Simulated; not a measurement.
Start from `ClC(Cl)I` and change one atom or group to get `OC(Cl)I`.

PBE0-D4/def2-TZVP geometries, multiplicity 1. Each molecule was computed in one conformer, which needn't be the lowest.

Elements past krypton have def2 core potentials.

| property | `ClC(Cl)I` |
| --- | --- |
| HOMO–LUMO gap (PBE0/def2-TZVPP) / eV | 5.81 |
| LUMO energy (PBE/def2-TZVPP) / eV | -2.85 |
| size of the dipole moment (B3LYP/def2-TZVPP) / D | 0.94 |
| HOMO–LUMO gap (B3LYP/def2-TZVPP) / eV | 5.32 |
| HOMO energy (PBE0/def2-TZVPP) / eV | -7.78 |
| LUMO energy (ωB97M-V/def2-TZVPP) / eV | 0.06 |

**Question.** Give the same properties after the change, and the shifts. (Estimate.)

**Answer.** Computed: 
```
                                        property  `OC(Cl)I`  shift
            HOMO–LUMO gap (PBE0/def2-TZVPP) / eV       5.95   0.14
               LUMO energy (PBE/def2-TZVPP) / eV      -2.49   0.36
size of the dipole moment (B3LYP/def2-TZVPP) / D       0.79  -0.15
           HOMO–LUMO gap (B3LYP/def2-TZVPP) / eV       5.45   0.13
              HOMO energy (PBE0/def2-TZVPP) / eV      -7.57   0.21
           LUMO energy (ωB97M-V/def2-TZVPP) / eV       0.38   0.32
```

With PBE0 the HOMO rises by 0.21 eV and the LUMO rises by 0.35 eV, so the gap widens by about 0.14 eV. PBE moves the HOMO by 0.21 eV and ωB97M-V by 0.20 eV. The zero-point energy changes by 37.1 kJ/mol with +3 modes. Dipoles are sizes alone; their direction can turn.

B3LYP here is the variant with VWN-RPA as its local correlation; programs differ in this.

Spin–orbit coupling is left out; it splits and shifts lone-pair levels of the heavy atoms by tenths of an eV.

Positive LUMOs are unbound, so they and the gaps depend on the basis.

Wall-clock times of runs on species here (5 to 6 atoms): PBE0-D4/def2-TZVPP single point (2 runs), 2.8 to 3.7 s each; B97M-V/def2-TZVPP single point (2 runs), 7.5 to 12 s each; wB97M-V/def2-TZVPP single point (2 runs), 10 to 15 s each; PBE0-D4/def2-TZVP relaxation (2 runs), 25 to 36 s each; PBE0-D4/def2-TZVP vibrational analysis (2 runs), 50 s to 2 min each. They ran on 2 threads of Arm Neoverse V1 (where recorded). Some hosts were shared with other jobs. The program was a development build.
